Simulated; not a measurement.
Born–Oppenheimer molecular dynamics of CH2F2Mg (6 atoms, charge 0, multiplicity 1). It starts from a relaxed structure.

Method: RKS PBE0/def2-SVP.

```yaml
ensemble: NVE (velocity Verlet)
time_step: 0.5 fs
steps_asked: 100
starting_velocities_drawn_for: 1000 K
seed: 471807
```

First frame:

```xyz
6
Properties=species:S:1:pos:R:3
F -1.363 0.869 0.065
C 0.047 0.788 0.119
Mg 0.227 -1.284 -0.180
F 0.260 -3.028 -0.437
H 0.456 1.457 -0.659
H 0.374 1.197 1.092
```

Q: What does the run give?

A: All steps were run.

| Item | Value |
| --- | --- |
| steps done | 100 |
| time covered | 50 fs |
| mean temperature over the second half | 497 K |
| spread of the potential energy over the second half | 16.6 meV per atom |
| mean potential energy of the second half above the start | 43.7 meV per atom |

The conserved energy stayed within 0.81 meV per atom of its start (net change 0.098 meV per atom), so the integration is sound. A run of 0.05 ps of so small a system gives no equilibrium averages.

Q: What happens to the structure?

A: The same pairs are bonded in the first frame and the last. Pairs count as bonded within 1.25 times the sum of covalent radii (0.12 Å more for H–H). Another seed would give other details.

Q: How do temperature and energy run in time?

A: 
| time (fs) | T (K) | potential energy less start (eV) | conserved less start (meV/atom) |
| --- | --- | --- | --- |
| 0.0 | 1000 | 0.000 | 0.00 |
| 4.0 | 480 | 0.272 | 0.54 |
| 8.0 | 363 | 0.332 | 0.56 |
| 12.0 | 594 | 0.211 | 0.18 |
| 16.0 | 400 | 0.312 | 0.35 |
| 20.0 | 234 | 0.401 | 0.75 |
| 24.0 | 514 | 0.254 | 0.45 |
| 28.0 | 772 | 0.119 | 0.07 |
| 32.0 | 659 | 0.178 | 0.27 |
| 36.0 | 434 | 0.296 | 0.59 |
| 40.0 | 602 | 0.206 | -0.02 |
| 44.0 | 535 | 0.240 | -0.04 |
| 48.0 | 172 | 0.432 | 0.59 |

Run time: 3.9 min on 1 thread of Arm Neoverse N1 (shared host), peak memory 0.24 GiB.
